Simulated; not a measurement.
C$_{2}$H$_{6}$AlCl, charge -1, doublet, geometry from GFN2-xTB (such geometries of metal compounds can be far from the true shape) (a state made from the parent by changing its charge; the spin is typed, not shown lowest) (a gas-phase anion, which may not be bound at this level); MP2/STO-3G.

Starting point, a job that works:

The program was given this input:
Input:
```yaml
crystal:
  periodic: [false, false, false]
  atoms:
    - {symbol: Al, position_ang: [0.36695933, 0.42865496, 0.48164830]}
    - {symbol: C, position_ang: [1.95692773, -0.65701044, -0.32656185]}
    - {symbol: H, position_ang: [1.69918177, -1.63745946, -0.75295763]}
    - {symbol: H, position_ang: [2.72486752, -0.85434747, 0.43432235]}
    - {symbol: H, position_ang: [2.46903929, -0.10900111, -1.13062786]}
    - {symbol: C, position_ang: [-0.55205430, -0.90172387, 1.80277609]}
    - {symbol: H, position_ang: [-0.81963055, -1.88313168, 1.38472315]}
    - {symbol: H, position_ang: [-1.48285509, -0.49444891, 2.22328960]}
    - {symbol: H, position_ang: [0.09686377, -1.11066967, 2.66467236]}
    - {symbol: Cl, position_ang: [-1.05218698, 0.58052645, -1.17306678]}
basis:
  gaussian:
    orbitals: STO-3G
total_charge: -1
magnetization: {spin_polarized: true, initial_magnetization: 1}
correlation: {method: mp2}
```

It converges to -771.97809 Eh.

Edit:
```diff
   gaussian:
-    orbitals: STO-3G
+  orbitals: STO-3G
 total_charge: -1
```

Task: Predict the outcome of the edited job.

Result: The block under gaussian lost its indent. The program stops before any SCF cycle: `Error: YAML parse error: error: line 15 column 11: 'gaussian:' is empty; name the basis at 'orbitals', or remove the key`.

Edit:
Input:
```diff
-    - {symbol: Cl, position_ang: [-1.05218698, 0.58052645, -1.17306678]}
+    - {symbol: Cl, position_ang: [-0.05878456, 0.47421641, -0.01476622]}
 basis:
```

Task: What happens when this is run?

Result: Two atoms were placed far too close. The run ends without an error, but with the wrong result: -761.15629 Eh against -771.97809 Eh for the correct input (10.82 Eh).

Edit:
Input:
```diff
   atoms:
-    - {symbol: Al, position_ang: [0.36695933, 0.42865496, 0.48164830]}
-    - {symbol: C, position_ang: [1.95692773, -0.65701044, -0.32656185]}
-    - {symbol: H, position_ang: [1.69918177, -1.63745946, -0.75295763]}
-    - {symbol: H, position_ang: [2.72486752, -0.85434747, 0.43432235]}
-    - {symbol: H, position_ang: [2.46903929, -0.10900111, -1.13062786]}
-    - {symbol: C, position_ang: [-0.55205430, -0.90172387, 1.80277609]}
-    - {symbol: H, position_ang: [-0.81963055, -1.88313168, 1.38472315]}
-    - {symbol: H, position_ang: [-1.48285509, -0.49444891, 2.22328960]}
-    - {symbol: H, position_ang: [0.09686377, -1.11066967, 2.66467236]}
-    - {symbol: Cl, position_ang: [-1.05218698, 0.58052645, -1.17306678]}
+    - {symbol: Al, position_ang: [0.69345263, 0.81004048, 0.91018338]}
+    - {symbol: C, position_ang: [3.69805746, -1.24156979, -0.61711246]}
+    - {symbol: H, position_ang: [3.21098818, -3.09434992, -1.42288370]}
+    - {symbol: H, position_ang: [5.14925334, -1.61448273, 0.82075029]}
+    - {symbol: H, position_ang: [4.66580805, -0.20598225, -2.13657700]}
+    - {symbol: C, position_ang: [-1.04323143, -1.70401115, 3.40675307]}
+    - {symbol: H, position_ang: [-1.54887726, -3.55860313, 2.61674751]}
+    - {symbol: H, position_ang: [-2.80219000, -0.93437302, 4.20140844]}
+    - {symbol: H, position_ang: [0.18304600, -2.09886149, 5.03550097]}
+    - {symbol: Cl, position_ang: [-1.98834522, 1.09703600, -2.21677494]}
 basis:
```

Task: What happens when this is run?

Result: Coordinates in bohr were typed under position_ang. The run ends without an error, but with the wrong result: -770.66614 Eh against -771.97809 Eh for the correct input (823.3 kcal/mol). Signs: <S^2> 4.71 in place of 0.75.

Edit:
```diff
 total_charge: -1
-magnetization: {spin_polarized: true, initial_magnetization: 1}
+magnetization: {spin_polarized: true, initial_magnetization: 2}
 correlation: {method: mp2}
```

Task: What does the program do after this edit?

Result: initial_magnetization was given the multiplicity, not the unpaired electrons. The program stops before any SCF cycle: `Error: a molecule whose nuclei and cores have a total charge of 48 cannot have a net charge of -1 together with 2 unpaired electrons`.

Edit:
```diff
 total_charge: -1
-magnetization: {spin_polarized: true, initial_magnetization: 1}
+magnetization: {spin_polarized: true, initial_magnetization: 3}
 correlation: {method: mp2}
```

Task: Predict the outcome of the edited job.

Result: 3 unpaired electrons were typed, another state of the same parity. The run ends without an error, but with the wrong result: -771.52546 Eh against -771.97809 Eh for the correct input (284.0 kcal/mol). Signs: <S^2> 3.76 in place of 0.75.
